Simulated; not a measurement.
The numbers below are computed, except where a source is named.
Rn41+, 45 electrons, occupied as [Kr] 4d9.

Level of theory: Dirac Kohn-Sham, PBE, spin-unpolarised, spherical densities, finite nucleus; open shells fill j = l - 1/2 first; Fermi nuclear charge, rms radius 5.6915 fm (a radial shooting solver on a logarithmic mesh with Libxc functionals).

Energy parts (hartree):
total: -22584.0615
kinetic: 26940.6111
electron-nucleus: -54492.9300
Hartree: 5318.9860
exchange-correlation: -350.7287

Orbitals (lengths in bohr, moments of r in powers of bohr; <r^-3> diverges for s and p1/2; r(max) is where P^2 peaks):
| orbital | occ. | eigenvalue (hartree) | r(max) | <r^2> | <1/r> | <r^-3> |
|---|---|---|---|---|---|---|
| 1s1/2 | 2 | -3680.280 | 0.009127 | 0.0003154 | 109.2 | - |
| 2s1/2 | 2 | -723.5782 | 0.05367 | 0.004699 | 27.23 | - |
| 2p1/2 | 2 | -698.9755 | 0.03890 | 0.003279 | 27.20 | - |
| 2p3/2 | 4 | -597.9366 | 0.04708 | 0.004453 | 21.08 | 27690 |
| 3s1/2 | 2 | -226.4994 | 0.1507 | 0.02999 | 10.04 | - |
| 3p1/2 | 2 | -215.4205 | 0.1400 | 0.02709 | 9.947 | - |
| 3p3/2 | 4 | -192.2086 | 0.1562 | 0.03304 | 8.351 | 6800 |
| 3d3/2 | 4 | -174.2966 | 0.1208 | 0.02498 | 8.231 | 1195 |
| 3d5/2 | 6 | -169.4327 | 0.1252 | 0.02657 | 7.889 | 955.7 |
| 4s1/2 | 2 | -97.12951 | 0.3258 | 0.1255 | 4.624 | - |
| 4p1/2 | 2 | -92.22552 | 0.3210 | 0.1238 | 4.540 | - |
| 4p3/2 | 4 | -85.17585 | 0.3482 | 0.1439 | 3.999 | 2123 |
| 4d3/2 | 4 | -77.36518 | 0.3323 | 0.1371 | 3.868 | 364.9 |
| 4d5/2 | 5 | -75.92166 | 0.3398 | 0.1428 | 3.752 | 287.9 |
| 5s1/2 | 0 | -53.22788 | 0.6015 | 0.3890 | 2.541 | - |
| 5p1/2 | 0 | -50.93411 | 0.6059 | 0.3963 | 2.490 | - |
| 5p3/2 | 0 | -48.11276 | 0.6451 | 0.4440 | 2.270 | 867.2 |

The highest occupied level is 4d5/2 at -2065.9 eV. Summed over all electrons, <r^2> = 2.877 bohr^2, which gives a Langevin (diamagnetic) susceptibility term of -2.28 x 10^-6 cm^3/mol. The density falls to 0.001 e/bohr^3 at r = 0.98 bohr.

Run time: the run behind this needed 0.11 s on one thread (processor not recorded).
